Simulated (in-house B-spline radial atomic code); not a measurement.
Orbital energies and mean radii along the 89-electron series, configuration [Rn] 5f3. The effective charge is n√(-2ε), a non-relativistic measure. Computed with a B-spline radial code for spherical atoms: Dirac-Hartree-Fock, average of the configuration, finite nuclei.

| ion | Z | energy of 5f7/2 (Eh) | mean radius of 5f7/2 (bohr) | energy of 5d5/2 (Eh) | mean radius of 5d5/2 (bohr) | energy of 6p3/2 (Eh) | mean radius of 6p3/2 (bohr) | energy of 6s1/2 (Eh) | mean radius of 6s1/2 (bohr) | effective charge of 5f7/2 |
| --- | --- | --- | --- | --- | --- | --- | --- | --- | --- | --- |
| U3+ | 92 | -1.1383 | 1.408 | -4.8605 | 0.89801 | -1.7811 | 1.8475 | -2.9489 | 1.4931 | 7.5443 |
| Np4+ | 93 | -1.749 | 1.2713 | -5.6781 | 0.87253 | -2.2953 | 1.753 | -3.5736 | 1.4338 | 9.3514 |
| Pu5+ | 94 | -2.4245 | 1.1751 | -6.5612 | 0.84826 | -2.8549 | 1.669 | -4.251 | 1.3784 | 11.01 |
| Am6+ | 95 | -3.1587 | 1.1006 | -7.5025 | 0.82525 | -3.4553 | 1.5945 | -4.9763 | 1.3272 | 12.567 |

How does the screening of 5f7/2 change?

Z less the effective charge goes from 84.46 at Z = 92 to 82.43 at Z = 95; as the effective charge is taken from the energy by the non-relativistic formula, relativistic binding enters this too.

Cost: 4 timed runs behind this took 1.5 to 2.8 s of wall time each, on one thread (processor not recorded).
